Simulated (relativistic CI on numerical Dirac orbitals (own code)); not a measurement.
Calculated at this level of theory: Dirac-Coulomb-Breit CI, KLI orbitals optimised for each configuration, a model potential for QED, unscaled Slater integrals (own radial code, finite nucleus).

CI space (outside the closed core [Kr] 4d10): 4f¹⁴5s²5p⁶, 4f¹⁴5s²5p⁵5d, 4f¹⁴5s²5p⁵5f, 4f¹⁴5s5p⁶5d, 4f¹⁴5s²5p⁵5g, 4f¹⁴5s5p⁶5f, 4f¹⁴5s²5p⁵6s, 4f¹⁴5s5p⁶5g, 4f¹⁴5s²5p⁵6p, 4f¹⁴5s²5p⁵6d, 4f¹⁴5s5p⁶6s, 4f¹³5s²5p⁶5d, 4f¹⁴5s²5p⁵6f, 4f¹⁴5s²5p⁵7s, 4f¹⁴5s5p⁶6p, 4f¹⁴5p⁶5d², 4f¹⁴5p⁵5d³, 4f¹⁴5p⁵5d²5f, 4f¹⁴5p⁵5d²5g, 4f¹⁴5p⁵5d²6s, 4f¹⁴5p⁶5f², 4f¹⁴5p⁵5d5f², 4f¹⁴5p⁵5f³, 4f¹⁴5p⁵5f²5g, 4f¹⁴5p⁵5f²6s, 4f¹⁴5p⁶5g², 4f¹⁴5p⁵5d5g², 4f¹⁴5p⁵5f5g², 4f¹⁴5p⁵5g³, 4f¹⁴5p⁵5g²6s. Double excitations out of closed p, d and f shells are left out; levels of such configurations are missing from the list, as are those of other unlisted configurations, and high levels can miss mixing partners. These lack a partner that the ground configuration has and come out too high: 4f¹⁴5s²5p⁵6p, 4f¹⁴5s²5p⁵6d, 4f¹³5s²5p⁶5d, 4f¹⁴5s²5p⁵6f, 4f¹⁴5s²5p⁵7s.

At this charge energies of transitions that change n are usually good to better than 1 %, and those within a shell (Δn = 0) to a few per cent.

Outline of the computed level scheme of Ts L. Lowest level of each configuration: 4f¹⁴5s²5p⁶ ¹S0 at 0.000 eV; 4f¹⁴5s²5p⁵5d ³P°0 at 177.943 eV; 4f¹⁴5s²5p⁵5f ³D1 at 471.610 eV; 4f¹⁴5s²5p⁵6s ³P°2 at 590.075 eV; 4f¹⁴5s²5p⁵6p ³P1 at 654.729 eV; 4f¹⁴5s5p⁶5d ³D1 at 675.387 eV; 4f¹⁴5s²5p⁵5g ³F°2 at 717.458 eV.

Some strong electric-dipole decays among the lowest 45 levels: 4f¹⁴5s²5p⁵5d ³D°1 → 4f¹⁴5s²5p⁶ ¹S0 (1.4e+13 s⁻¹); 4f¹⁴5s5p⁶5d ³D2 → 4f¹⁴5s²5p⁵5d ³F°3 (9.4e+12 s⁻¹); 4f¹⁴5s²5p⁵6s ¹P°1 → 4f¹⁴5s²5p⁶ ¹S0 (9.0e+12 s⁻¹); 4f¹⁴5s5p⁶5d ³D3 → 4f¹⁴5s²5p⁵5d ³F°4 (7.9e+12 s⁻¹); 4f¹⁴5s5p⁶5d ³D1 → 4f¹⁴5s²5p⁵5d ³P°1 (5.6e+12 s⁻¹); 4f¹⁴5s5p⁶5d ³D1 → 4f¹⁴5s²5p⁵5d ³D°2 (5.6e+12 s⁻¹); 4f¹⁴5s5p⁶5d ¹D2 → 4f¹⁴5s²5p⁵5d ¹D°2 (5.2e+12 s⁻¹); 4f¹⁴5s5p⁶5d ¹D2 → 4f¹⁴5s²5p⁵5d ³D°3 (3.9e+12 s⁻¹).

LS names give the leading component of a level, which can be under half, so a name can repeat, a term be missing and a line seem to break the LS rules.

Cost: the run behind this took 5.4 s on one thread of Intel Xeon 6975P-C (Granite Rapids). The host was shared with other jobs, which can slow a run.
